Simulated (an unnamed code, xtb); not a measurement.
C3H5FOSi: 3 structures ranked

3 gas-phase structures of C3H5FOSi, from a drawn sample of its isomers (lower ones may exist). Each was relaxed with GFN2-xTB; where two conformers were screened, the lower at r2SCAN-D4/def2-SVP is listed:

A. `O[SiH2]C#CCF`, a singlet
B. `C#C[Si@H](F)OC`, a singlet
C. `F[C@@H]1C=C1O[SiH3]`, a singlet

Problem. Which do you expect lowest at r2SCAN-D4/def2-SVP, and how would the others follow?

Solution. Calculated order at r2SCAN-D4/def2-SVP: B (0.0), A (37.5), C (62.8) kcal/mol.

Energies above the lowest of each column, in kcal/mol; the last columns are at B3LYP/def2-SVP geometries:

| structure | GFN2-xTB | HF/STO-3G | r2SCAN-D4/def2-SVP | B3LYP/def2-SVP | CCSD(T)/def2-SVP + ΔMP2/def2-TZVPP |
| --- | --- | --- | --- | --- | --- |
| B | 0.0 | 0.0 | 0.0 | 0.0 | 0.0 |
| A | 31.1 | 19.3 | 37.5 | 37.1 | 41.2 |
| C | 37.5 | 42.5 | 62.8 | 64.0 | 78.6 |

Every level run on B puts it lowest or level with the lowest. Flexible structures stand in one conformer each, not always the lowest. The ΔMP2 step shifts differences by up to 9.4 kcal/mol, which makes them less sure. ΔMP2 is the change of the MP2 energy from the smaller to the larger basis.

Programs: unnamed code, xtb 6.7.1.

Wall times with 11 atoms in the input: unnamed code (15 runs), 0.28 s to 3.5 min each. They ran on 2 threads of Intel Xeon at 2.7 GHz. Each time covers all that its run computed. The hosts were shared, so the times are rough. The unnamed code was a development build.
